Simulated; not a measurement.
Reactions of FGaH2Zn (`[F][GaH][ZnH]`).

Calculated with an electronic-structure code (gas phase, PBE0-D4/def2-TZVP geometries, no zero-point term in ΔE). CCSD(T)/CBS is the MP2 limit (def2-TZVPP, def2-QZVPP) plus CCSD(T) − MP2 in def2-TZVPP, frozen cores. This one scheme is used for every species. Functionals use def2-TZVPP. For Br, Ga, Se outer-core shells are correlated without core-valence functions, which leaves a few kJ/mol of doubt a bond. Scalar relativity is left out up to krypton. Each species was taken in one conformer, which may not be the lowest. Close contacts that the SMILES don't draw, and that count in the energies: Zn···N 2.48 Å in `NC[CH2][ZnH]`.

| reaction | HF/CBS(def2) (eV) | ωB97X-V (eV) | PBE-D4 (eV) | CCSD/CBS(def2) (eV) |
| --- | --- | --- | --- | --- |
| `[F][GaH][ZnH]` + `BCCN` → `[BH2][GaH][F]` + `NC[CH2][ZnH]` | 0.98 | 0.74 | 0.77 | 0.75 |
| `[F][GaH][ZnH]` + `COCBF` → `CO[CH2][ZnH]` + `F[BH][GaH][F]` | 1.29 | 1.07 | 1.05 | 1.09 |
| `[F][GaH][ZnH]` + CH₃OH → `O[CH2][ZnH]` + `[F][GaH2]` | 1.14 | 0.92 | 0.92 | 1.00 |
| `[F][GaH][ZnH]` + `Cl[SiH2][SeH]` → `Cl[SiH2][ZnH]` + `[F][GaH][SeH]` | -0.20 | -0.22 | -0.23 | -0.18 |
| `[F][GaH][ZnH]` + `NCF` → `FC[NH][ZnH]` + `[F][GaH2]` | 0.36 | 0.26 | 0.36 | 0.31 |
| `[F][GaH][ZnH]` + `C=CC=C` → `C=[CH][ZnH]` + `C=[CH][GaH][F]` | 0.71 | 0.57 | 0.72 | 0.58 |
| `[F][GaH][ZnH]` + `COCO` → `CO[CH2][GaH][ZnH]` + `OF` | 5.88 | 5.23 | 4.90 | 5.34 |
| `[F][GaH][ZnH]` + `FBr` → `[F][GaH][F]` + `[ZnH][Br]` | -5.04 | -4.55 | -4.21 | -4.71 |
| `[F][GaH][ZnH]` + `BNC` → `B[N](C)[ZnH]` + `[F][GaH2]` | 0.42 | 0.30 | 0.39 | 0.34 |
| `[F][GaH][ZnH]` + `C=CBr` → `C=[CH][GaH][F]` + `[ZnH][Br]` | -1.98 | -1.71 | -1.47 | -1.80 |

(1) Give the CCSD(T)/CBS values in the same order. (Best estimate.)

Largest T1 diagnostic: 0.016, for `B[N](C)[ZnH]`.

## Answers

(1) The program gave: 0.71, 1.06, 0.96, -0.19, 0.28, 0.56, 5.24, -4.65, 0.30, -1.77 eV.

Wall-clock times of runs on species here (2 to 12 atoms): PBE-D4/def2-TZVPP single point (27 runs), 0.35 to 3.6 s each on 2 to 4 threads, plus one NVIDIA H100 GPU for one of the runs; PBE0-D4/def2-TZVP vibrational analysis (21 runs), 3.3 s to 2.6 min each on 2 to 4 threads. They ran on various AMD EPYC, Arm Neoverse and Intel Xeon processors (where recorded). Some hosts and some GPUs were shared, so the times are rough. The program was a development build.
